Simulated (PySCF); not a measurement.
H4GeS2 (SMILES [SH][GeH2][SH]), singlet, geometry from GFN2-xTB, atoms displaced at random by about 0.03 Å a coordinate.

Here is a job for PySCF.
```python
from pyscf import gto, scf, dft

mol = gto.Mole()
mol.atom = '''
    Ge   -0.675577   -0.086501   -0.021044
    S     0.456504    1.759612    0.659865
    S     0.848142   -1.590955   -0.727723
    H    -1.390642   -0.587599    1.235931
    H    -1.563709    0.120636   -1.098733
    H     1.156204    1.891009   -0.463609
    H     1.582795   -1.557057    0.342760
'''
mol.basis = '6-31g'
mol.charge = 0
mol.spin = 0
mol.verbose = 4
mol.build()

mf = dft.RKS(mol)
mf.xc = 'pbe'
mf.kernel()
g = mf.nuc_grad_method()
grad = g.kernel()
```

**Question.** What does this run give for the nuclear repulsion energy, number of basis functions, HOMO energy, Mulliken (on the basis functions themselves) charges in atom order?

**Answer.** 
The nuclear repulsion energy is 341.8130 Eh and the number of basis functions is 61. The HOMO energy comes out as -6.15 eV and the Mulliken (on the basis functions themselves) charges in atom order is Ge1 0.26, S2 -0.23, S3 -0.23, H4 0.00, H5 0.03, H6 0.08, H7 0.09.
